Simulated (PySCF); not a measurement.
**C2H6F2GeO**

C2H6F2GeO is a small molecule, neutral, singlet. The structure, one conformer, was relaxed in the gas phase by PBE0-D3(BJ)/def2-SVP. No frequency run checks that it is a minimum.

SMILES: CC(F)(F)[O][GeH3]

Coordinates in Å:
```
C1      0.210    0.312   -0.544
C2     -0.030   -0.122   -1.963
O3     -0.572   -0.343    0.328
Ge4    -0.250   -0.249    2.116
F5      1.529    0.127   -0.214
F6      0.018    1.658   -0.432
H7      0.189   -1.192   -2.060
H8     -1.081    0.057   -2.221
H9      0.618    0.451   -2.638
H10     0.182    1.176    2.479
H11    -1.611   -0.623    2.710
H12     0.825   -1.288    2.456
```

Shieldings: GIAO PBE0/pcSseg-1. Shifts are against computed references at the same level: C TMS (σ 184.4 ppm), H TMS (σ 31.27 ppm). Core levels by delta-SCF with SCAN, pcX-2 on the ionised atom and pcseg-1 elsewhere, spin-free X2C; from the vacuum level, for chosen atoms.

Question: Give the shieldings and core levels atom by atom.

Answer: 
```tsv
atoms	bonded to	σ (ppm)	δ (ppm)	core level (eV)
C1	1 C + 2 F + 1 O	55.9	128.5	1s 296.75
C2	1 C + 3 H	159.6	24.8	1s 291.25
O3	1 C + 1 Ge	231.0	-	1s 538.51
Ge4	1 O + 3 H	1426.3	-	-
F5	1 C	244.1	-	1s 692.81
F6	1 C	248.9	-	1s 692.75
H7 H8 H9	1 C	29.69	1.58	-
H10 H11 H12	1 Ge	26.14	5.13	-
```

Values are those of this one static structure, with the three H of a rotating XH3 group averaged; atoms that internal rotation interchanges would show their mean in an NMR spectrum.

Question: Which of C1, C2 holds its core electrons tightest, and by how much against the loosest?

Answer: C1 (bonded to 1 C + 2 F + 1 O), by 5.49 eV over C2 (bonded to 1 C + 3 H).

Question: By CAM-B3LYP/def2-SVPD (TDDFT singlets, Tamm-Dancoff triplets, ionisation by delta-SCF), where does absorption start, and what does vertical ionisation take?

Answer: The lowest singlet lies at 7.64 eV (f 0.005), the strongest of the first 6 at 8.91 eV (f 0.076), the lowest triplet at 7.21 eV; vertical ionisation takes 11.40 eV.

Shieldings and excitations lack spin-orbit coupling, which matters at and next to atoms heavier than Zn.

Run times: 3 timed runs behind this (inputs of 12 atoms) took 19 s to 2.2 min of wall time each, on one thread of Arm Neoverse V1. Among them: PBE0/pcSseg-1 NMR shielding, 19 s; TDDFT CAM-B3LYP/def2-SVPD, 2.2 min. This isn't a like-for-like benchmark. The hosts were shared with other jobs, which can slow a run.
